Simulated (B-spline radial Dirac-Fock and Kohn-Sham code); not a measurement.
**Characteristic X-ray lines: Fm¹⁰⁺**

System: fermium as Fm¹⁰⁺ in the configuration [Rn] 5f4.

Calculated with a radial B-spline solver, using relaxed Dirac-Fock hole states (ΔSCF) with Breit and QED corrections and a finite nucleus. A line energy is the difference of two single-hole energies; the list is a selection of electric-dipole transitions between resolved j subshells. The model has no electron correlation.

| line | energy (eV) | wavelength (Å) |
| --- | --- | --- |
| Kβ2' | 140530.0 | 0.088226 |
| Kβ2'' | 140154.4 | 0.088463 |
| Kβ1 | 136496.5 | 0.090833 |
| Kβ3 | 135126.6 | 0.091754 |
| Kα1 | 121048.5 | 0.10243 |
| Kα2 | 115274.9 | 0.10756 |
| Lγ4 | 27316.0 | 0.45389 |
| Lγ6 | 26501.2 | 0.46784 |
| Lγ3 | 26199.4 | 0.47323 |
| Lγ2 | 25823.8 | 0.48012 |
| Lγ1 | 25568.1 | 0.48492 |
| Lγ5 | 24680.0 | 0.50237 |
